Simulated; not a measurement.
Species: Pa7+. Configuration: [Hg] 6p(1/2: 1, 3/2: 3) (the NIST ground configuration).

Calculated with a radial shooting solver on a logarithmic mesh with Libxc functionals: Dirac Kohn-Sham, relativistic LDA (MacDonald-Vosko exchange, VWN5 correlation), spin-unpolarised, spherical densities, finite nucleus; Fermi nuclear charge, rms radius 5.6995 fm.

Energy parts (hartree):
part                       energy
total                 -27197.4907
kinetic                32916.7883
electron-nucleus      -69636.4139
Hartree                 9908.5182
exchange-correlation    -386.3833

Orbitals (lengths in bohr, moments of r in powers of bohr; <r^-3> diverges for s and p1/2; r(90%) holds 90 % of the orbital's charge):
orbital  occ.  eigenvalue (hartree)  r(90%)  <r^-3>      <r^2>      <r>  small-component weight
1s1/2       2             -4110.085  0.0258       -  0.0002730  0.01395                1.23e-01
2s1/2       2             -767.8866  0.0913       -   0.004025  0.05778                2.90e-02
2p1/2       2             -741.3289  0.0791       -   0.002777  0.04684                2.91e-02
2p3/2       4             -610.1886  0.0924   33590   0.003941  0.05687                2.48e-02
3s1/2       2             -195.6803   0.222       -    0.02599   0.1503                9.94e-03
3p1/2       2             -183.4114   0.213       -    0.02334   0.1411                9.90e-03
3p3/2       4             -153.2463   0.238    8297    0.02946   0.1592                8.62e-03
3d3/2       4             -133.4305   0.213    1479    0.02211   0.1373                8.53e-03
3d5/2       6             -127.2318   0.220    1147    0.02374   0.1426                8.20e-03
4s1/2       2             -51.86839   0.468       -     0.1208   0.3269                3.59e-03
4p1/2       2             -46.31983   0.472       -     0.1205   0.3252                3.50e-03
4p3/2       4             -38.48104   0.522    2176     0.1484   0.3614                3.00e-03
4d3/2       4             -29.52220   0.531   363.2     0.1480   0.3583                2.80e-03
4d5/2       6             -28.06637   0.547   274.2     0.1569   0.3693                2.68e-03
4f5/2       6             -16.24767   0.558   67.29     0.1516   0.3594                2.34e-03
4f7/2       8             -15.87026   0.566   63.08     0.1560   0.3649                2.29e-03
5s1/2       2             -13.91142   0.964       -     0.5210   0.6826                1.15e-03
5p1/2       2             -11.75829    1.01       -     0.5662   0.7102                1.06e-03
5p3/2       4              -9.90193    1.12   514.7     0.6952   0.7873                8.94e-04
5d3/2       4              -6.71065    1.27   71.39     0.8743   0.8785                7.14e-04
5d5/2       6              -6.42890    1.31   53.37     0.9268   0.9047                6.78e-04
6s1/2       2              -4.53955    1.99       -      2.243    1.422                3.26e-04
6p1/2       1              -3.84210    2.16       -      2.625    1.537                2.82e-04
6p3/2       3              -3.43512    2.36   114.3      3.157    1.686                2.41e-04

The highest occupied level is 6p3/2 at -93.474 eV. Summed over all electrons, <r^2> = 35.84 bohr^2, which gives a Langevin (diamagnetic) susceptibility term of -28.4 x 10^-6 cm^3/mol. The electron density at the nucleus is 5.623e+06 e/bohr^3.

Time and hardware: the run behind this took 0.22 s of wall time on one thread (processor not recorded).
